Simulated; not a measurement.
Input file for the program: U-B3LYP/def2-TZVPP on H6InN (SMILES N.[InH3]), a point of a bond scan (R = 2.028 Å). Elements past Kr take the def2 small-core potentials; no spin–orbit coupling.

Input:
```yaml
crystal:
  periodic: [false, false, false]
  atoms:
    - {symbol: In, position_ang: [-0.31955275, -0.04954558, 0.23611155]}
    - {symbol: H, position_ang: [0.53990226, -0.80253551, 1.55008233]}
    - {symbol: H, position_ang: [-0.72353603, 1.64023886, 0.35273930]}
    - {symbol: H, position_ang: [-1.21100691, -1.05393768, -0.87234772]}
    - {symbol: N, position_ang: [1.61916781, 0.25104651, -1.19637280]}
    - {symbol: H, position_ang: [1.09283307, 1.13999307, -2.94188644]}
    - {symbol: H, position_ang: [2.04781425, -0.64205645, -1.41350722]}
    - {symbol: H, position_ang: [2.31473594, 0.83317866, -0.74269321]}
basis:
  gaussian:
    orbitals: def2-TZVPP
hamiltonian:
  xc: {name: B3LYP}
magnetization: {spin_polarized: true, initial_magnetization: 0}
```

Question: Predict the final total energy.

Answer: -248.4188 hartree. Its determinant has ⟨S²⟩ = 0.46, a mixture of spin states.

Question: How many basis functions does it have, and what does it roughly cost on one machine?

Answer: 165 functions; very roughly 16 core-seconds.
